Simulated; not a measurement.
NbSe(OEt)3 (C6H15NbO3Se): single points at one geometry.

```yaml
crystal:
  periodic: [false, false, false]
  atoms:
    - {symbol: Nb, position_ang: [-0.001439, -0.009218, -0.101934]}
    - {symbol: Se, position_ang: [0.058868, -0.031181, 2.208223]}
    - {symbol: O, position_ang: [1.527117, 0.870348, -0.745586]}
    - {symbol: C, position_ang: [2.754053, 1.511702, -0.459976]}
    - {symbol: C, position_ang: [3.747219, 0.551176, 0.162169]}
    - {symbol: H, position_ang: [3.142708, 1.921167, -1.409751]}
    - {symbol: H, position_ang: [2.560882, 2.364909, 0.216277]}
    - {symbol: H, position_ang: [4.699272, 1.064515, 0.370162]}
    - {symbol: H, position_ang: [3.352226, 0.153798, 1.110481]}
    - {symbol: H, position_ang: [3.949073, -0.292864, -0.515845]}
    - {symbol: O, position_ang: [-1.548381, 0.898719, -0.657107]}
    - {symbol: C, position_ang: [-2.692309, 1.642849, -0.287513]}
    - {symbol: C, position_ang: [-2.309463, 2.981773, 0.309836]}
    - {symbol: H, position_ang: [-3.307791, 1.777162, -1.195184]}
    - {symbol: H, position_ang: [-3.285281, 1.049890, 0.433167]}
    - {symbol: H, position_ang: [-3.211012, 3.553022, 0.581987]}
    - {symbol: H, position_ang: [-1.703824, 2.835713, 1.218246]}
    - {symbol: H, position_ang: [-1.726021, 3.576613, -0.410292]}
    - {symbol: O, position_ang: [-0.035640, -1.779404, -0.726819]}
    - {symbol: C, position_ang: [-0.094596, -3.156854, -0.414186]}
    - {symbol: C, position_ang: [-1.417689, -3.520178, 0.228849]}
    - {symbol: H, position_ang: [0.053919, -3.716782, -1.355025]}
    - {symbol: H, position_ang: [0.746957, -3.405708, 0.258466]}
    - {symbol: H, position_ang: [-1.451141, -4.597294, 0.456623]}
    - {symbol: H, position_ang: [-1.551706, -2.962189, 1.169066]}
    - {symbol: H, position_ang: [-2.256001, -3.281694, -0.444341]}
basis:
  gaussian: {orbitals: def2-TZVP, initial_orbitals: start.molden}
hamiltonian: {xc: {name: r2SCAN0}, dispersion: d4}
scf: {omitted_lower_state_checks: [starts]}
output: {orbitals: {seedname: orbitals}}
```

The file start.molden holds the orbitals of an earlier run on this structure, at another level or in another basis.

```sh
$ dft run in.yaml --threads 4 --pin off --events-out ev --progress --plain --max-ram 6963MiB
```

Output, abridged:

```
Functional definition: r2SCAN0
2976 factors; their error is unknown
mean field evaluation 1: about -79509.1777 eV, gradient 1.0e1 eV
mean field evaluation 2: about -79509.2537 eV, gradient 9.9e-2 eV
mean field evaluation 4: about -79509.6695 eV, gradient 7.6e-4 eV
mean field -79509.66953182 eV, -2921.9264617046 hartree, gradient 1.0e-5 eV, S^2 0.000000; 0 other end points of the search recorded, 0 dependent functions left out
reference -79509.66955111 eV, -2921.9264624138 hartree; 61, 61 occupied and 396, 396 virtual orbitals, 2976 factors
Total energy: -79509.90359904 eV, -2921.9350635163 hartree
Checks for a lower state left out: starts
```

Run time 39 s (4 threads of Arm Neoverse V2 on a shared host), peak host memory 2.7 GiB.

As the first input, with `gaussian: {orbitals: def2-SVP, initial_orbitals: start.molden}`, `correlation: {method: mp2}` and without the key `hamiltonian` (abridged; 14 s):

```
Functional definition: HF
mean field -79356.12528350 eV, -2916.2838146549 hartree, gradient 2.4e-6 eV, S^2 0.000000
18 core orbitals not correlated: weight in the atoms' cores, before any rotation towards them, 1.000 or more for the frozen orbitals, at most 0.000 for the correlated occupied ones
second order -54.41846249 eV of doubles, -0.00000000 eV of singles
Total energy: -79410.54374598 eV, -2918.2836562651 hartree
Checks for a lower state left out: starts
```

The first input with `gaussian: {orbitals: def2-SVP, initial_orbitals: start.molden}`, `hamiltonian: {xc: pbe0, dispersion: d4}` (abridged; 13 s):

```
Functional definition: PBE0
mean field -79474.27854093 eV, -2920.6258667783 hartree, gradient 2.1e-5 eV, S^2 0.000000
Total energy: -79474.88527284 eV, -2920.6481637650 hartree
Checks for a lower state left out: starts
```

The first input with `hamiltonian: {xc: pbe0, dispersion: d4}`, `output: {forces: true, orbitals: {seedname: orbitals}}` (abridged; 45 s):

```
Functional definition: PBE0
mean field -79496.57033938 eV, -2921.4450752615 hartree, gradient 1.9e-5 eV, S^2 0.000000
Total energy: -79497.17707639 eV, -2921.4673724352 hartree
Atom 0 force    -0.000042     0.001026     0.066160 eV/Å
Atom 1 force    -0.007977     0.003159    -0.350787 eV/Å
Atom 2 force    -0.113174    -0.065195     0.114106 eV/Å
Atom 3 force    -0.006089     0.168158    -0.006138 eV/Å
Atom 4 force     0.066133    -0.114683     0.059641 eV/Å
Atom 5 force    -0.118795    -0.138518     0.258239 eV/Å
Atom 6 force     0.041580    -0.270611    -0.182351 eV/Å
Atom 7 force    -0.255013    -0.117372    -0.061336 eV/Å
Atom 8 force     0.101817     0.113026    -0.258496 eV/Å
Atom 9 force    -0.057101     0.234196     0.179469 eV/Å
Atom 10 force     0.117341    -0.067094     0.111412 eV/Å
Atom 11 force    -0.142591    -0.090680     0.002848 eV/Å
Atom 12 force     0.071357     0.114453     0.055690 eV/Å
Atom 13 force     0.197033    -0.034638     0.244012 eV/Å
Atom 14 force     0.200110     0.171281    -0.197318 eV/Å
Atom 15 force     0.223528    -0.163237    -0.077590 eV/Å
Atom 16 force    -0.166661     0.032763    -0.247116 eV/Å
Atom 17 force    -0.161739    -0.166262     0.191086 eV/Å
Atom 18 force     0.004331     0.130795     0.114538 eV/Å
Atom 19 force     0.148963    -0.079218    -0.006441 eV/Å
Atom 20 force    -0.132196     0.001537     0.061602 eV/Å
Atom 21 force    -0.057114     0.177112     0.255117 eV/Å
Atom 22 force    -0.256902     0.096511    -0.181715 eV/Å
Atom 23 force     0.026331     0.278160    -0.066756 eV/Å
Atom 24 force     0.043629    -0.149677    -0.256056 eV/Å
Atom 25 force     0.233240    -0.064991     0.178179 eV/Å
Dipole moment:    -0.009124     0.008395    -0.390596 e Å
Checks for a lower state left out: starts
```

The first input with `hamiltonian: {xc: r2scan, dispersion: d4}` (abridged; 25 s):

```
Functional definition: r2SCAN
mean field -79513.11899459 eV, -2922.0532271236 hartree, gradient 1.2e-5 eV, S^2 0.000000
Total energy: -79513.31855881 eV, -2922.0605609734 hartree
Checks for a lower state left out: starts
```

Geometry: r2SCAN-D4/def2-SVP.

In the def2 sets Nb takes a core potential; there is no spin–orbit coupling. Correlated methods freeze 18 core orbitals; core or outer-core shells of Nb, Se are correlated, in sets that lack core-valence functions. At MP2/def2-SVP the test of the restricted singlet for broken spin symmetry was undecided.
